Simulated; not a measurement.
Polarisability of the uranium ion U3+, [Rn] 5f3, at imaginary frequency. Calculated with a radial shooting solver on a logarithmic mesh with Libxc functionals: scalar-relativistic Kohn-Sham, exchange-only LDA, spin-unpolarised, spherical densities, finite nucleus; Fermi nuclear charge, rms radius 5.8571 fm. Response by self-consistent Sternheimer equations with the Hartree and adiabatic exchange-only LDA kernel, the relativistic mass of each level held fixed and spin-orbit coupling left out.

w (hartree),alpha1(iw) (bohr^3)
0.00266,12.16
0.0143,12.12
0.0360,11.91
0.0697,11.36
0.118,10.49
0.186,9.562
0.280,8.724
0.413,7.877
0.605,6.825
0.892,5.451
1.35,3.857
2.12,2.351
3.59,1.197
6.94,0.4592
17.5,0.1059

Static values: alpha1 = 12.16 bohr^3 (1.802 angstrom^3; uncoupled 27.35).

Timing: the calculation behind this took 1.3 s of wall time on one thread (processor not recorded).
